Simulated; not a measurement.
Results of a calculation; reference values are marked as such.
Q: Spin polarisation of the 5f9 shell in Bk. Start: [Rn] 5f(up 4.5, down 4.5) 7s2; electrons of 5f are moved from spin down to spin up, other shells keep equal spins. Level of theory: non-relativistic Kohn-Sham, TPSS, spin-polarised, spherical densities, point nucleus; meta-GGA in the generalised Kohn-Sham scheme (a radial shooting solver on a logarithmic mesh with Libxc functionals). Estimate the energy gained and the exchange splitting at a moment of 5 Bohr magnetons.

A: At moment 5 the spin-polarisation energy is -4.015 eV and the 5f exchange splitting 3.217 eV, that is 0.643 eV per Bohr magneton; E = -I m^2/4 would give I = 0.642 eV.

Timing: two timed runs behind this needed 0.35 s of wall time each, on one thread (processor not recorded).
